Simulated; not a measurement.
Reaction (substitution at a C–Si bond): `C=C(Cl)[SiH2]S` + CH₃OH → `C=C(Cl)OC` + `[SiH3]S`

Program: an electronic-structure code. Geometries: PBE0-D4/def2-TZVP. ΔE: electronic, gas phase. CCSD(T)/CBS adds triple-zeta CCSD(T) − MP2 to the extrapolated MP2 energy (def2 sets, frozen cores). This one scheme is used for every species. DFT in def2-TZVPP. Each species was taken in one conformer, which may not be the lowest.

Task: Is it downhill or uphill in electronic energy at CCSD(T)/CBS, and by how much? (An estimate is asked.)

Result: the program gave: Uphill: ΔE = +59.1 kJ/mol.

Task: What do these levels give: PBE0-D4, ωB97X-V, B2PLYP, PBE, MP2/def2-TZVPP, CCSD/CBS(def2)? (Best estimate.)

Result: Computed: PBE0-D4 49.9, ωB97X-V 46.4, B2PLYP 49.3, PBE 42.7, MP2/def2-TZVPP 58.3, CCSD/CBS(def2) 59.6 kJ/mol.

Largest T1 diagnostic among the species: 0.011.

In def2-TZVPP, CCSD(T) changes the Hartree–Fock value by +6.1 kJ/mol (the triples alone add −0.5 kJ/mol) and MP2 changes it by +10.8 kJ/mol. The D4 term adds +5.6 kJ/mol with B3LYP and +3.3 kJ/mol with PBE0; it sums over pairs of atoms, weighted by their polarisabilities, and B3LYP, whose exchange is more repulsive, gets the larger term.

B3LYP here is the variant with VWN-RPA as its local correlation; programs differ in this.

Wall-clock times of runs on species here (6 to 10 atoms): PBE0-D4/def2-TZVPP single point (4 runs), 1.2 to 3.8 s each; CCSD(T)/def2-TZVPP single point (4 runs), 6.5 s to 2.4 min each. They ran on 2 to 4 threads of AMD EPYC 7R43 or Arm Neoverse V2 (where recorded). Some hosts were shared, and the program was a development build.
